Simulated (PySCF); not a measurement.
## Ionisation energy of Pu(92+) by level of theory

Pu(92+) 1s2 → Pu(93+) 1s1 [1s1/2^1, M_J = 1/2], as a difference of total energies. Computed with PySCF 2.14 in an even-tempered Gaussian basis (14 s from 390 bohr⁻², ratio 2.4; 12 p from 510 bohr⁻², ratio 2.4; 3 d from 1600 bohr⁻², ratio 2.6; 3 f from 2400 bohr⁻², ratio 2.6), with the two-component X2C-1e Hamiltonian. Correlated levels: nothing frozen; the 26 highest virtual spinors dropped. "Screened" scales the spin-orbit matrix elements by Boettger's factors to mimic the two-electron term; Breit and QED terms are absent.

| method | ionisation energy (eV) |
| --- | --- |
| GHF (screened spin-orbit) | 136743.3 |
| GMP2 (screened spin-orbit) | 136746.0 |

Question: How much does correlation contribute at GMP2 (screened spin-orbit)?

Answer: 136746.0 − (136743.3) = 2.7 eV, measured against GHF (screened spin-orbit).

For this ion Breit and QED terms and the two-electron picture change, all absent here, outweigh the correlation shift from GHF to GMP2.

For comparison: 136305.1 ± 2.4 eV (theoretical estimate listed by NIST; NIST Atomic Spectra Database, ionization energies).
